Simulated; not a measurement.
Program: an electronic-structure code. Geometries: PBE0-D4/def2-TZVP. ΔE: electronic, gas phase. CCSD(T)/CBS is the MP2 limit (def2-TZVPP, def2-QZVPP) plus CCSD(T) − MP2 in def2-TZVPP, frozen cores. For Ga outer-core shells are correlated without core-valence functions, which leaves a few kJ/mol of doubt a bond. Scalar relativity is left out up to krypton. One conformer a species, not always the lowest.

`[SiH3]/C=[CH]\[GaH2]` + `N[SiH](Cl)Cl` → `[SiH3]N[SiH](Cl)Cl` + `C=[CH][GaH2]`  (ligand exchange at the Si–C bond)

`[SiH3]/C=[CH]\[GaH2]`:

Cartesian coordinates in Å:
```
Si -1.026 0.209 1.088
C -1.025 0.360 -0.752
C 0.134 0.072 -1.360
Ga 1.692 -0.471 -0.258
H 0.396 -0.238 1.398
H -1.924 -0.834 1.649
H -1.240 1.473 1.839
H -1.905 0.664 -1.318
H 0.184 0.148 -2.448
H 1.981 -1.997 -0.030
H 2.734 0.614 0.192
```

`N[SiH](Cl)Cl`:

Z-matrix (Å, degrees):
```
Si
Cl 1 2.041
Cl 1 2.056 2 107.0
N 1 1.692 2 107.5 3 124.1
H 1 1.472 2 110.9 3 -115.5
H 4 1.007 1 120.6 2 -43.0
H 4 1.008 1 120.1 2 169.5
```

`[SiH3]N[SiH](Cl)Cl`:

Z-matrix (Å, degrees):
```
Si
N 1 1.736
H 1 1.486 2 110.6
H 1 1.486 2 111.5 3 -120.4
H 1 1.483 2 106.7 3 119.8
Si 2 1.697 1 128.0 3 -126.1
H 2 1.012 1 116.2 3 59.2
Cl 6 2.049 2 112.6 1 -104.2
Cl 6 2.045 2 110.1 1 137.3
H 6 1.471 2 109.5 1 16.2
```

`C=[CH][GaH2]`:

Cartesian coordinates in Å:
```
C 1.241 0.359 0.515
C 0.487 -0.115 -0.477
Ga -1.443 -0.289 -0.258
H 0.810 0.662 1.467
H 2.321 0.471 0.431
H 0.987 -0.398 -1.402
H -2.040 0.155 1.127
H -2.363 -0.844 -1.402
```

```
               species  CCSD(T)/CBS(def2) energy (Eh)
`[SiH3]/C=[CH]\[GaH2]`                    -2293.28490
        `N[SiH](Cl)Cl`                    -1265.28357
  `[SiH3]N[SiH](Cl)Cl`                    -1555.58428
        `C=[CH][GaH2]`                    -2003.00582
```

Q: Work out ΔE.

A: ΔE = (-1555.58428) + (-2003.00582) − (-2293.28490) − (-1265.28357) = -0.02163 Eh = -56.8 kJ/mol.

Largest T1 diagnostic among the species: 0.013.

From PBE to PBE0 (25 % exact exchange), in def2-TZVPP and without D4, ΔE moves by −4.5 kJ/mol. The D4 term adds +3.0 kJ/mol with B3LYP and +1.3 kJ/mol with PBE0; it sums over pairs of atoms, weighted by their polarisabilities, and B3LYP, whose exchange is more repulsive, gets the larger term.

B3LYP here is the variant with VWN-RPA as its local correlation; programs differ in this.

Wall-clock times of runs on species here (7 to 11 atoms): PBE0-D4/def2-TZVPP single point (4 runs), 1.4 to 4.6 s each on 2 to 4 threads; MP2/def2-QZVPP single point (4 runs), 9 to 25 s each on 2 to 4 threads; PBE0-D4/def2-TZVP relaxation (4 runs), 13 to 45 s each on 2 to 4 threads; CCSD(T)/def2-TZVPP single point (4 runs), 4.2 s to 3 min each on 2 to 4 threads, plus one NVIDIA H100 GPU for one of the runs; PBE0-D4/def2-TZVP vibrational analysis (4 runs), 51 s to 2.9 min each on 2 to 4 threads. They ran on various AMD EPYC and Arm Neoverse processors (where recorded). Some hosts and some GPUs were shared with other jobs. The program was a development build.
